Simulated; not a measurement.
Ra3+, 85 electrons, occupied as [Hg] 6p4 7s1 (not the ground configuration). Method: Dirac Kohn-Sham, BLYP, spin-unpolarised, spherical densities, point nucleus; open shells are shared between the two j in proportion to 2j + 1; computed with a radial shooting solver on a logarithmic mesh with Libxc functionals.

Normalised radial functions P(r) = r R(r) (large component), r in bohr:

```
   r/bohr * 5p3/2, o 5d5/2, + 6p1/2 (the largest magnitude, 1.3, reaches the edge; | marks zero, & curves that meet)
 0.001067                             &
 0.001457                             &
 0.001991                             &
  0.00272                             &
 0.003716                             o&
 0.005117                             o&
 0.006991                             o+*
  0.00955                             o &
  0.01305                             o + *
  0.01782                             |o + *
  0.02435                             |o +   *
  0.03327                             |  &    *
  0.04545                             | +  o*
  0.06209                            +|*     o
  0.08482                       * +   |        o
   0.1159                  *      +   |       o
   0.1583                       *    +| o
    0.218                     o       |    + *
   0.2978                o            |     +        *
   0.4069                       o    +|     *
   0.5559              *     +        |        o
   0.7594  *                   +      |                     o
    1.037        *                    |     +                o
    1.417                    *        |             o  +
    1.936                           * |    o           +
    2.645                             *o        +
    3.614                             &  +
    4.937                             &
    6.745                             &
    9.215                             &
```

5p3/2: eigenvalue -177.77 eV, 3 radial nodes at r = 0.0660, 0.187, 0.446 bohr, <r> = 0.849 bohr, 90 % of the charge inside 1.21 bohr. 5d5/2: eigenvalue -95.074 eV, 2 radial nodes at r = 0.168, 0.467 bohr, <r> = 1.01 bohr, 90 % of the charge inside 1.47 bohr. 6p1/2: eigenvalue -46.780 eV, 4 radial nodes at r = 0.0564, 0.166, 0.390, 0.906 bohr, <r> = 1.82 bohr, 90 % of the charge inside 2.60 bohr.

Cost: the run behind this took 0.29 s (wall time) on one thread of Arm Neoverse N1. The host was shared with other jobs.
